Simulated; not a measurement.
Reactions of `C=CB(N)[SiH2]F`.

Program: an electronic-structure code. Geometries: PBE0-D4/def2-TZVP. ΔE: electronic, gas phase. CBS: MP2 limit from def2 TZ/QZ plus the TZ coupled-cluster correction, frozen cores. This one scheme is used for every species, atoms too. Double bonds are as drawn, so ΔE can hold a change between cis and trans. Functionals use def2-TZVPP. Open shells (•) are unrestricted, without spin–orbit coupling. Spin–orbit coupling would lower the free atoms: a little for B, C, F, Si. One conformer a species, not always the lowest.

```tsv
reaction	ωB97M-V (kJ/mol)	PBE0-D4 (kJ/mol)	CCSD(T)/CBS(def2) (kJ/mol)
`C=CB(N)[SiH2]F` + `CF` → `C=CB(N)CF` + `F[SiH3]`	-19	-8	-14
`C=CB(N)[SiH2]F` → `B/C=C\[SiH](N)F`	38	52	40
`C=CB(N)[SiH2]F` + SiH₄ → `F[SiH3]` + `C=CB(N)[SiH3]`	-2	-2	-4
`C=CB(N)[SiH2]F` → `B[SiH](F)CC=N`	188	190	190
`C=CB(N)[SiH2]F` + `C[SiH3]` → `C[SiH2]F` + `C=CB(N)[SiH3]`	-15	-15	-15
`C=CB(N)[SiH2]F` → B• + 2 C• + F• + 7 H• + N• + Si•	5107	5102	5084
`C=CB(N)[SiH2]F` + H₂O → `NB(O)[SiH2]F` + `C=C`	-107	-100	-99
`C=CB(N)[SiH2]F` + `CO[SiH2]S[SiH3]` → `CO[SiH2]S[SiH2]F` + `C=CB(N)[SiH3]`	-11	-10	-10
`C=CB(N)[SiH2]F` → `NB(F)/C=C/[SiH3]`	-37	-33	-30
`C=CB(N)[SiH2]F` + H₂S → `C=CB(S)[SiH2]F` + NH₃	41	34	35
```

Largest T1 diagnostic: 0.014, for `C=CB(S)[SiH2]F`.

Wall times of runs on species here: PBE0-D4/def2-TZVP relaxation (19 runs), 0.6 to 73 s each. They ran on 2 to 4 threads of various AMD EPYC, Arm Neoverse and Intel Xeon processors (where recorded), plus one NVIDIA H100 GPU for one of the runs. Some shared hosts and GPUs; development build.
